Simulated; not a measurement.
The rutherfordium ion Rf+, 103 electrons, occupied as [Hg] 5f14 6p5.75 6d1.25 7s2 (fractional occupations, a model configuration). Method: scalar-relativistic Kohn-Sham, r2SCAN, spin-polarised, spherical densities, finite nucleus; open shells are filled with parallel spins first (spin-orbit coupling, left out, can overturn this in heavy ions); meta-GGA in the generalised Kohn-Sham scheme; Fermi nuclear charge, rms radius 5.95 fm (estimated from 0.836 A^(1/3) + 0.57 fm); computed with a radial shooting solver on a logarithmic mesh with Libxc functionals.

Local quantities along the radius. ELF = 1/(1 + alpha^2) is the electron localisation function; alpha = (tau - tau_W)/tau_unif compares the Pauli kinetic energy density with that of the uniform gas (summed over spins). tau is taken from the large components.

```
   r/bohr * ELF (the largest magnitude, 1, reaches the edge; | marks zero)
0.0009263 |                                                      *
 0.001087 |                                                      *
 0.001286 |                                                      *
 0.001509 |                                                      *
 0.001771 |                                                      *
 0.002078 |                                                      *
 0.002458 |                                                      *
 0.002885 |                                                      *
 0.003385 |                                                      *
 0.004005 |                                                      *
   0.0047 |                                                     *
 0.005515 |                                                     *
 0.006472 |                                                   *
 0.007656 |                                                *
 0.008984 |                                         *
  0.01054 |                                *
  0.01237 |                       *
  0.01464 |                  *
  0.01718 |                  *
  0.02016 |                       *
  0.02365 |                               *
  0.02798 |                                     *
  0.03283 |                                        *
  0.03853 |                                       *
  0.04558 |                                *
  0.05349 |                      *
  0.06277 |                  *
  0.07366 |                      *
  0.08714 |                                *
   0.1023 |                                     *
     0.12 |                                   *
   0.1408 |                         *
   0.1666 |                 *
   0.1955 |                       *
   0.2294 |                                  *
   0.2714 |                                      *
   0.3185 |                                *
   0.3737 |                   *
   0.4386 |               *
   0.5188 |                           *
   0.6088 |                                  *
   0.7144 |                                *
   0.8384 |                           *
   0.9918 |                         *
    1.164 |                         *
    1.366 |                          *
    1.603 |                       *
    1.896 |                *
    2.225 |            *
    2.611 |             *
    3.089 |                     *
    3.625 |                           *
    4.253 |                          *
    4.991 |                 *
    5.905 |     *
    6.929 |*
    8.131 *
    9.542 *
```

On this mesh the ELF has minima near r = 0.015, 0.063, 0.17, 0.44, 0.99, 2.2 bohr, which separate the shells, and maxima near 0.033 (0.75), 0.10 (0.70), 0.27 (0.71), 0.61 (0.64), 1.4 (0.49), 3.6 (0.52).

Self-consistent cycle (total energy in hartree, residual of the potential): 1: -38448.25797, 2e+01; 2: -38462.70771, 9e+00; 3: -38465.02049, 2e+00; 4: -38465.00354, 3e-01; 5: -38465.07842, 3e-01; 6: -38465.12108, 1e-02; 7: -38465.12355, 5e-03; 8: -38465.12349, 4e-04; 9: -38465.12350, 3e-05; 10: -38465.12350, 2e-05; 11: -38465.12350, 7e-06.

The run behind this took 0.47 s on one thread (processor not recorded).
